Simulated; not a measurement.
Species: Cf+. Configuration: [Hg] 5f10 6p5.5 7s1.5 (fractional occupations, a model configuration). All-electron calculation, scalar-relativistic Kohn-Sham, BLYP, spin-polarised, spherical densities, finite nucleus; open shells are filled with parallel spins first (spin-orbit coupling, left out, can overturn this in heavy ions); Fermi nuclear charge, rms radius 5.84 fm (estimated from 0.836 A^(1/3) + 0.57 fm). Program: a radial shooting solver on a logarithmic mesh with Libxc functionals.

X-ray form factor f0, the Fourier transform of the density (f0(0) = 97):

sin(theta)/lambda (1/angstrom),f0 (electrons)
0.05,95.715
0.1,92.400
0.15,88.048
0.2,83.337
0.25,78.600
0.3,74.032
0.4,65.840
0.5,59.067
0.6,53.481
0.8,44.770
1,38.265
1.25,32.028
1.5,27.000
2,19.535

Time and hardware: the calculation behind this needed 0.51 s of wall time on one thread (processor not recorded).
